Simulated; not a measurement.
A set of 12 reactions (isomerisation), with CCSD(T)/CBS values in kJ/mol:

```tsv
reaction	ΔE
`OBC[SiH3]` → `CB(O)[SiH3]`	30.9
`C/C=C/C(=O)OC` → `O=C1CCCCO1`	-49.1
`COC(C)=O` → `CO/C=C/O`	160.5
`CCSC(C)C` → `CCCCSC`	6.0
`C[Si](O)(O)[SiH3]` → `OC(O)[SiH2][SiH3]`	363.7
`NC1[SiH2][SiH2]1` → `CN1[SiH2][SiH2]1`	-114.9
`C/C=C/C(=O)OC` → `C=C(C)C(=O)OC`	3.7
`[SiH3]SCC=S` → `[SiH3]S/C=C/S`	4.9
`CO[SiH]1C=N1` → `[SiH3]C1=NCO1`	118.8
`C1=CCC=CC1` → `CC=C=C=CC`	161.0
`FCCBS` → `BCC(F)S`	131.9
`CC1(F)C=N1` → `CC(F)=C=N`	-8.7
```

Computed with an electronic-structure code on PBE0-D4/def2-TZVP structures; ΔE is electronic, products minus reactants. CBS: MP2 limit from def2 TZ/QZ plus the TZ coupled-cluster correction, frozen cores. Double bonds are as drawn, so ΔE can hold a change between cis and trans. Functionals use def2-TZVPP. B3LYP here is the variant with VWN-RPA as its local correlation; programs differ in this. One conformer a species, not always the lowest. Close contacts that the SMILES don't draw, and that count in the energies: S···B 2.15 Å in `BCC(F)S`.

(1) Give the mean, mean absolute and largest difference (level minus CCSD(T)/CBS, kJ/mol) for: PBE-D4, PBE0-D4, B3LYP-D4, B2PLYP, PBE, PBE0, B3LYP, MP2/def2-TZVPP, SCS-MP2/def2-TZVPP, CCSD/def2-TZVPP, MP2/def2-QZVPP, HF/CBS(def2), MP2/CBS(def2), CCSD/CBS(def2). (An estimate is asked.)

The largest T1 diagnostic in the set is 0.015, for `[SiH3]SCC=S` (customary mark 0.02).

CCSD(T)/CBS is a level of theory with its own doubt, and the functionals carry their triple-zeta basis error, so these figures describe this set and don't rank the functionals.

Answers

(1) The calculation gave: 
| level | mean | mean absolute | largest |
| --- | --- | --- | --- |
| PBE-D4 | -9.9 | 12.5 | -31.5 |
| PBE0-D4 | -5.4 | 7.5 | -19.1 |
| B3LYP-D4 | -4.5 | 8.5 | -26.5 |
| B2PLYP | -1.9 | 7.0 | -22.7 |
| PBE | -10.3 | 14.1 | -35.6 |
| PBE0 | -5.7 | 8.2 | -20.1 |
| B3LYP | -5.2 | 12.1 | -38.7 |
| MP2/def2-TZVPP | 2.0 | 5.0 | 9.5 |
| SCS-MP2/def2-TZVPP | 0.8 | 3.4 | -11.3 |
| CCSD/def2-TZVPP | 0.2 | 3.1 | 8.5 |
| MP2/def2-QZVPP | 2.7 | 5.8 | 14.6 |
| HF/CBS(def2) | 5.6 | 13.4 | 42.4 |
| MP2/CBS(def2) | 3.1 | 6.1 | 16.8 |
| CCSD/CBS(def2) | 1.2 | 2.7 | 7.5 |

Wall-clock times of runs on species here (9 to 18 atoms): PBE-D4/def2-TZVPP single point (23 runs), 1.9 to 10 s each on 2 to 4 threads, plus one NVIDIA H100 GPU for 7 of the runs; PBE0-D4/def2-TZVP vibrational analysis (11 runs), 1.9 to 4.7 min each on 2 to 4 threads, plus one NVIDIA H100 GPU for 2 of the runs. They ran on various AMD EPYC, Arm Neoverse and Intel Xeon processors (where recorded). Some hosts and some GPUs were shared, so the times are rough. The program was a development build.
